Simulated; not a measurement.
`[SiH3][O][AlH][SiH3]` + CH₃NH₂ → `C[SiH2][AlH][O][SiH3]` + NH₃  (formal exchange of groups at the Si–H bond)

Computed with an electronic-structure code on PBE0-D4/def2-TZVP structures; ΔE is electronic, products minus reactants. CCSD(T)/CBS adds triple-zeta CCSD(T) − MP2 to the extrapolated MP2 energy (def2 sets, frozen cores). This one scheme is used for every species. DFT in def2-TZVPP. B3LYP here is the variant with VWN-RPA as its local correlation; programs differ in this. Each species was taken in one conformer, which may not be the lowest.

| level | ΔE (kcal/mol) |
| --- | --- |
| PBE-D4 | -18.6 |
| r2SCAN-D4 | -19.2 |
| PBE0-D4 | -18.6 |
| B3LYP-D4 | -18.1 |
| r2SCAN | -18.8 |
| HF/def2-TZVPP | -14.9 |
| HF/def2-QZVPP | -14.9 |
| MP2/def2-QZVPP | -20.2 |

Task: What does CCSD(T)/CBS give? (Estimate.)

Result: The calculation gave: -19.1 kcal/mol. The listed levels differ from it by 0.5, -0.1, 0.5, 1.0, 0.3, 4.2, 4.2, -1.1 kcal/mol.

Largest T1 diagnostic among the species: 0.013.

The D4 term adds −1.5 kcal/mol with B3LYP and −0.9 kcal/mol with PBE0; it sums over pairs of atoms, weighted by their polarisabilities, and B3LYP, whose exchange is more repulsive, gets the larger term. In def2-TZVPP, CCSD(T) changes the Hartree–Fock value by −3.5 kcal/mol (the triples alone add −0.5 kcal/mol) and MP2 changes it by −4.8 kcal/mol.

CCSD(T)/CBS has its own doubt, a few kJ/mol and more with outer-core shells, so smaller differences from it don't rank the levels.

Wall times of runs on species here (4 to 14 atoms): PBE-D4/def2-TZVPP single point (4 runs), 1.1 to 2.7 s each; r2SCAN-D4/def2-TZVPP single point (4 runs), 1.4 to 4 s each; MP2/def2-QZVPP single point (3 runs), 4.9 to 30 s each; CCSD(T)/def2-TZVPP single point (4 runs), 1.6 s to 7.1 min each. They ran on 2 to 4 threads of various AMD EPYC, Arm Neoverse and Intel Xeon processors (where recorded). Some hosts were shared with other jobs. The program was a development build.
